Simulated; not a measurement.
Program: an electronic-structure code.

Input file:

```yaml
crystal:
  lattice:
    - [10.86, 0.0, 0.0]
    - [0.0, 10.86, 0.0]
    - [0.0, 0.0, 10.86]
  atoms:
    - { symbol: Si, position: [0.49950779, 0.00094116, 0.00115751] }
    - { symbol: Si, position: [0.62641738, 0.12704853, 0.12375963] }
    - { symbol: Si, position: [0.75234799, 0.25396443, -0.0002438] }
    - { symbol: Si, position: [0.87639389, 0.38254326, 0.12372308] }
    - { symbol: Si, position: [0.74923299, 0.00213275, 0.25097222] }
    - { symbol: Si, position: [0.87636489, 0.12726536, 0.37367043] }
    - { symbol: Si, position: [-7.72e-05, 0.0003611, 7.427e-05] }
    - { symbol: Si, position: [0.1239473, 0.128929, 0.12062688] }
    - { symbol: Si, position: [0.25002275, 0.25002629, -0.00714509] }
    - { symbol: Si, position: [0.37114511, 0.37637174, 0.12051437] }
    - { symbol: Si, position: [0.49987674, 0.5002993, 5.488e-05] }
    - { symbol: Si, position: [0.62313481, 0.62613458, 0.12596379] }
    - { symbol: Si, position: [0.74841535, 0.75185666, 0.0032836] }
    - { symbol: Si, position: [0.87405603, 0.877189, 0.12599174] }
    - { symbol: Si, position: [0.25049034, 0.00137697, 0.24780654] }
    - { symbol: Si, position: [0.37606077, 0.12436375, 0.37285546] }
    - { symbol: Si, position: [0.49897315, 0.2500395, 0.24785379] }
    - { symbol: Si, position: [0.62485962, 0.37534877, 0.37532391] }
    - { symbol: Si, position: [0.74867985, 0.50354293, 0.25152411] }
    - { symbol: Si, position: [0.87407213, 0.62631391, 0.37697316] }
    - { symbol: Si, position: [0.50039014, 4.275e-05, 0.4997145] }
    - { symbol: Si, position: [0.62734045, 0.12430159, 0.62405251] }
    - { symbol: Si, position: [0.75236111, 0.25016476, 0.50126854] }
    - { symbol: Si, position: [0.87977309, 0.37638239, 0.62904286] }
    - { symbol: Si, position: [0.7524635, 0.00153225, 0.74973752] }
    - { symbol: Si, position: [0.87973013, 0.12930843, 0.87608323] }
    - { symbol: P, position: [0.00117995, 0.49929781, -0.00124576], spin: 0.06 }
    - { symbol: Si, position: [0.11775606, 0.62399851, 0.12383755] }
    - { symbol: Si, position: [0.2462795, 0.74803249, -0.00013754] }
    - { symbol: Si, position: [0.37336903, 0.87397772, 0.12359355] }
    - { symbol: Si, position: [0.00040204, 0.25405081, 0.24770101] }
    - { symbol: Si, position: [0.12528815, 0.37509759, 0.37503364] }
    - { symbol: Si, position: [0.24636476, 0.50000893, 0.24779717] }
    - { symbol: Si, position: [0.37326516, 0.62408444, 0.37364017] }
    - { symbol: Si, position: [0.4982862, 0.75115186, 0.25080431] }
    - { symbol: Si, position: [0.6250457, 0.8752787, 0.37501527] }
    - { symbol: Si, position: [-0.00116994, 0.0010213, 0.50056468] }
    - { symbol: Si, position: [0.12873079, 0.1247362, 0.62456659] }
    - { symbol: Si, position: [0.25100173, 0.24925933, 0.49765425] }
    - { symbol: Si, position: [0.37564326, 0.3716037, 0.6243197] }
    - { symbol: Si, position: [0.49949559, 0.50158679, 0.50050946] }
    - { symbol: Si, position: [0.62641067, 0.62391036, 0.62683999] }
    - { symbol: Si, position: [0.7491398, 0.75118753, 0.5018937] }
    - { symbol: Si, position: [0.87640695, 0.87401423, 0.62670011] }
    - { symbol: Si, position: [0.25107602, -0.00219379, 0.74897951] }
    - { symbol: Si, position: [0.37560295, 0.1247679, 0.87120839] }
    - { symbol: Si, position: [0.50249697, 0.24933254, 0.74893473] }
    - { symbol: Si, position: [0.62509952, 0.37505314, 0.87482501] }
    - { symbol: Si, position: [0.75238366, 0.49998267, 0.75376694] }
    - { symbol: Si, position: [0.87626754, 0.62420571, 0.88221353] }
    - { symbol: Si, position: [-0.00317885, 0.75185952, 0.25158028] }
    - { symbol: Si, position: [0.12506241, 0.87577079, 0.3752795] }
    - { symbol: Si, position: [-8.006e-05, 0.50035652, 0.50007366] }
    - { symbol: Si, position: [0.12390836, 0.62089555, 0.62862632] }
    - { symbol: Si, position: [0.25030127, 0.74822739, 0.50104064] }
    - { symbol: Si, position: [0.37609916, 0.87308725, 0.62397958] }
    - { symbol: Si, position: [0.00808634, 0.25075861, 0.7505161] }
    - { symbol: Si, position: [0.25023906, 0.49331015, 0.74967393] }
    - { symbol: Si, position: [0.37116492, 0.62086084, 0.87621718] }
    - { symbol: Si, position: [0.49896719, 0.74803492, 0.74972572] }
    - { symbol: Si, position: [0.62479223, 0.87568215, 0.87489869] }
    - { symbol: Si, position: [0.00035782, 0.74807101, 0.75359105] }
    - { symbol: Si, position: [0.12525663, 0.87524438, 0.87482086] }
magnetization:
  spin_polarized: true
total_charge: 2
basis:
  ecutwfc: 420.0
kpoints:
  mp_grid: { grid: [1, 1, 1] }
hamiltonian:
  xc: pbe
  pseudopotentials: { kind: paw, paw: { folder: soft_1 } }
scf:
  occupations: { method: gaussian, width: 0.02 }
  lower_state_search: "off"
  max_iter: 92
neb:
  images: 4
  f_tol: 0.05
  max_iterations: 8
  order_check: false
  climbing: immediate
  final_atoms:
    - { symbol: Si, position_ang: [0.50027091, -0.00027091, 7.671e-05] }
    - { symbol: Si, position_ang: [0.62612507, 0.12716729, 0.12526672] }
    - { symbol: Si, position_ang: [0.75380356, 0.25432191, -0.00123529] }
    - { symbol: Si, position_ang: [0.87456178, 0.38160878, 0.12543822] }
    - { symbol: Si, position_ang: [0.74908367, 0.00216224, 0.25091633] }
    - { symbol: Si, position_ang: [0.87473328, 0.12716729, 0.37387493] }
    - { symbol: Si, position_ang: [-8.726e-05, -7.905e-05, 8.726e-05] }
    - { symbol: Si, position_ang: [0.12478438, 0.12722615, 0.12117857] }
    - { symbol: Si, position_ang: [0.24864153, 0.25135847, -0.00742745] }
    - { symbol: Si, position_ang: [0.37277385, 0.37521562, 0.12117857] }
    - { symbol: Si, position_ang: [0.50007905, 0.50008726, 8.726e-05] }
    - { symbol: Si, position_ang: [0.62262794, 0.6259164, 0.1259164] }
    - { symbol: Si, position_ang: [0.74945026, 0.75054974, 0.00369971] }
    - { symbol: Si, position_ang: [0.8740836, 0.87737206, 0.1259164] }
    - { symbol: Si, position_ang: [0.24868564, 0.00127161, 0.24819986] }
    - { symbol: Si, position_ang: [0.37594271, 0.12405729, 0.37311303] }
    - { symbol: Si, position_ang: [0.49872839, 0.25131436, 0.24819986] }
    - { symbol: Si, position_ang: [0.6255301, 0.37380496, 0.3744699] }
    - { symbol: Si, position_ang: [0.74945026, 0.50369971, 0.25054974] }
    - { symbol: Si, position_ang: [0.8740836, 0.6259164, 0.37737206] }
    - { symbol: Si, position_ang: [0.50007407, -7.407e-05, 0.49992593] }
    - { symbol: Si, position_ang: [0.62688697, 0.12405729, 0.62405729] }
    - { symbol: Si, position_ang: [0.75180014, 0.25131436, 0.50127161] }
    - { symbol: Si, position_ang: [0.87882143, 0.37521562, 0.62722615] }
    - { symbol: Si, position_ang: [0.75180014, 0.00127161, 0.75131436] }
    - { symbol: Si, position_ang: [0.87882143, 0.12722615, 0.87521562] }
    - { symbol: P, position_ang: [0.12367523, 0.37632477, -0.12367523] }
    - { symbol: Si, position_ang: [0.11839122, 0.62543822, 0.12543822] }
    - { symbol: Si, position_ang: [0.24567809, 0.74619644, -0.00123529] }
    - { symbol: Si, position_ang: [0.37283271, 0.87387493, 0.12526672] }
    - { symbol: Si, position_ang: [0.00123529, 0.25432191, 0.24619644] }
    - { symbol: Si, position_ang: [0.1251965, 0.3748035, 0.37488087] }
    - { symbol: Si, position_ang: [0.24567809, 0.49876471, 0.24619644] }
    - { symbol: Si, position_ang: [0.37283271, 0.62526672, 0.37387493] }
    - { symbol: Si, position_ang: [0.49783776, 0.75091633, 0.25091633] }
    - { symbol: Si, position_ang: [0.6248115, 0.8751885, 0.3751885] }
    - { symbol: Si, position_ang: [-7.671e-05, -0.00027091, 0.49972909] }
    - { symbol: Si, position_ang: [0.12827746, 0.12347867, 0.62347867] }
    - { symbol: Si, position_ang: [0.25104287, 0.24895713, 0.49810604] }
    - { symbol: Si, position_ang: [0.37652133, 0.37172254, 0.62347867] }
    - { symbol: Si, position_ang: [0.50027091, 0.50007671, 0.49972909] }
    - { symbol: Si, position_ang: [0.62612507, 0.62526672, 0.62716729] }
    - { symbol: Si, position_ang: [0.74908367, 0.75091633, 0.50216224] }
    - { symbol: Si, position_ang: [0.87473328, 0.87387493, 0.62716729] }
    - { symbol: Si, position_ang: [0.25104287, -0.00189396, 0.74895713] }
    - { symbol: Si, position_ang: [0.37652133, 0.12347867, 0.87172254] }
    - { symbol: Si, position_ang: [0.50189396, 0.24895713, 0.74895713] }
    - { symbol: Si, position_ang: [0.62511913, 0.3748035, 0.8748035] }
    - { symbol: Si, position_ang: [0.75380356, 0.49876471, 0.75432191] }
    - { symbol: Si, position_ang: [0.87456178, 0.62543822, 0.88160878] }
    - { symbol: Si, position_ang: [-0.00369971, 0.75054974, 0.25054974] }
    - { symbol: Si, position_ang: [0.12619504, 0.8744699, 0.3744699] }
    - { symbol: Si, position_ang: [-8.726e-05, 0.50008726, 0.49992095] }
    - { symbol: Si, position_ang: [0.12478438, 0.62117857, 0.62722615] }
    - { symbol: Si, position_ang: [0.24868564, 0.74819986, 0.50127161] }
    - { symbol: Si, position_ang: [0.37594271, 0.87311303, 0.62405729] }
    - { symbol: Si, position_ang: [0.00742745, 0.25135847, 0.75135847] }
    - { symbol: Si, position_ang: [0.24864153, 0.49257255, 0.75135847] }
    - { symbol: Si, position_ang: [0.37277385, 0.62117857, 0.87521562] }
    - { symbol: Si, position_ang: [0.49872839, 0.74819986, 0.75131436] }
    - { symbol: Si, position_ang: [0.6255301, 0.8744699, 0.87380496] }
    - { symbol: Si, position_ang: [0.00123529, 0.74619644, 0.75432191] }
    - { symbol: Si, position_ang: [0.1251965, 0.87488087, 0.8748035] }
```

Launched with:

```bash
$ dft run input.yaml --threads 4 --pin off --max-ram 10240MiB --backend cpu --events-out ev --progress --plain --runs-dir out
```

What does the program answer?

The input was rejected before any iteration.

```
Error: 63 input errors — fix all and re-run
  1. invalid value for `neb.final_atoms`: atom 0 takes position alone, and under basis.gaussian position_ang alone
  2. invalid value for `neb.final_atoms`: atom 1 takes position alone, and under basis.gaussian position_ang alone
  3. invalid value for `neb.final_atoms`: atom 2 takes position alone, and under basis.gaussian position_ang alone
  4. invalid value for `neb.final_atoms`: atom 3 takes position alone, and under basis.gaussian position_ang alone
  5. invalid value for `neb.final_atoms`: atom 4 takes position alone, and under basis.gaussian position_ang alone
  6. invalid value for `neb.final_atoms`: atom 5 takes position alone, and under basis.gaussian position_ang alone
  7. invalid value for `neb.final_atoms`: atom 6 takes position alone, and under basis.gaussian position_ang alone
[...]
 61. invalid value for `neb.final_atoms`: atom 60 takes position alone, and under basis.gaussian position_ang alone
 62. invalid value for `neb.final_atoms`: atom 61 takes position alone, and under basis.gaussian position_ang alone
 63. invalid value for `neb.final_atoms`: atom 62 takes position alone, and under basis.gaussian position_ang alone
```

Timing: a run of the PBE path search behind this (63 atoms in its input) lasted 0.04 s of wall time on 4 threads of Intel Xeon Platinum 8259CL (Skylake/Cascade Lake). The host was shared, and the program was a development build.
